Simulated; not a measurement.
Values are calculated unless marked as measured or tabulated.
Species: Cf L. Configuration: [Kr] 4d9.5 4f3 5s0.5 (fractional occupations, a model configuration).

Code: a radial shooting solver on a logarithmic mesh with Libxc functionals. Model: Dirac Kohn-Sham, PBEsol, spin-unpolarised, spherical densities, point nucleus; open shells are shared between the two j in proportion to 2j + 1.

Energy parts (eV):
total: -856864.35
kinetic: 1105875.52
electron-nucleus: -2142111.85
Hartree: 191206.54
exchange-correlation: -11834.55

Orbitals (lengths in bohr, moments of r in powers of bohr):
\begin{tabular}{lrrr}
orbital & occ. & eigenvalue (eV) & <r> \\ \hline
1s1/2 & 2 & -137729.0 & 0.01237 \\
2s1/2 & 2 & -28226.09 & 0.05107 \\
2p1/2 & 2 & -27339.27 & 0.04099 \\
2p3/2 & 4 & -22067.21 & 0.05208 \\
3s1/2 & 2 & -8944.924 & 0.1327 \\
3p1/2 & 2 & -8549.466 & 0.1242 \\
3p3/2 & 4 & -7297.278 & 0.1435 \\
3d3/2 & 4 & -6699.944 & 0.1233 \\
3d5/2 & 6 & -6455.278 & 0.1288 \\
4s1/2 & 2 & -3831.689 & 0.2747 \\
4p1/2 & 2 & -3652.693 & 0.2704 \\
4p3/2 & 4 & -3265.674 & 0.3014 \\
4d3/2 & 3.8 & -2994.209 & 0.2899 \\
4d5/2 & 5.7 & -2919.767 & 0.2982 \\
4f5/2 & 1.28571 & -2588.398 & 0.2709 \\
4f7/2 & 1.71429 & -2565.490 & 0.2746 \\
5s1/2 & 0.5 & -2092.391 & 0.4874 \\
5p1/2 & 0 & -2007.756 & 0.4893 \\
5p3/2 & 0 & -1852.381 & 0.5309 \\
5d3/2 & 0 & -1723.804 & 0.5314 \\
5d5/2 & 0 & -1693.100 & 0.5420 \\
5f5/2 & 0 & -1543.417 & 0.5319 \\
5f7/2 & 0 & -1533.802 & 0.5362 \\
6s1/2 & 0 & -1326.354 & 0.7606 \\
\end{tabular}

The highest occupied level is 5s1/2 at -2092.4 eV. The density falls to 0.001 e/bohr^3 at r = 0.98 bohr.

Time and hardware: the calculation behind this needed 0.13 s on one thread (processor not recorded).
